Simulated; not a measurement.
Reactions of CH6F2Si2 (`FC(F)[SiH2][SiH3]`).

Gas-phase electronic energies from the program, PBE0-D4/def2-TZVP geometries. CCSD(T)/CBS is the MP2 limit (def2-TZVPP, def2-QZVPP) plus CCSD(T) − MP2 in def2-TZVPP, frozen cores. This one scheme is used for every species. Functionals use def2-TZVPP. Each species was taken in one conformer, which may not be the lowest. Close contacts that the SMILES don't draw, and that count in the energies: H···Al 2.00 Å in `C[SiH]([AlH2])N[SiH3]`.

```tsv
reaction	ωB97M-V (kJ/mol)
`FC(F)[SiH2][SiH3]` → `C[SiH2][SiH](F)F`	-433
`FC(F)[SiH2][SiH3]` + `C[SiH](N)[AlH2]` → `C[SiH]([AlH2])N[SiH3]` + `FC(F)[SiH3]`	-75
`FC(F)[SiH2][SiH3]` → `F[SiH2]C(F)[SiH3]`	-175
`FC(F)[SiH2][SiH3]` + silanol → `[SiH3]O[SiH2][SiH3]` + difluoromethane	-124
`FC(F)[SiH2][SiH3]` → `FC[SiH2][SiH2]F`	-171
`FC(F)[SiH2][SiH3]` → `F[SiH2]C[SiH2]F`	-443
`FC(F)[SiH2][SiH3]` + `O[BH][AlH2]` → `[AlH2][BH]O[SiH3]` + `FC(F)[SiH3]`	-77
`FC(F)[SiH2][SiH3]` + `O[SiH2]F` → `F[SiH2]O[SiH2][SiH3]` + difluoromethane	-122
`FC(F)[SiH2][SiH3]` + `[OH][AlH][CH2]F` → `F[CH2][AlH][O][SiH3]` + `FC(F)[SiH3]`	-104
`FC(F)[SiH2][SiH3]` + `[NH2][AlH2]` → `[AlH2][NH][SiH2][SiH3]` + difluoromethane	-75
```

(1) Give the CCSD(T)/CBS values in the same order. (An estimate is asked.)

Largest T1 diagnostic: 0.014, for `O[BH][AlH2]`.

## Answers

(1) The program gave: -448, -71, -179, -129, -180, -456, -77, -128, -103, -80 kJ/mol.

Wall-clock times of runs on species here (5 to 15 atoms): PBE0-D4/def2-TZVPP single point (19 runs), 0.45 to 5.5 s each on 2 to 4 threads, plus one NVIDIA H100 GPU for one of the runs; PBE0-D4/def2-TZVP vibrational analysis (12 runs), 7 s to 3.8 min each on 2 to 4 threads. They ran on various AMD EPYC, Arm Neoverse and Intel Xeon processors (where recorded). Some hosts and some GPUs were shared with other jobs. The program was a development build.
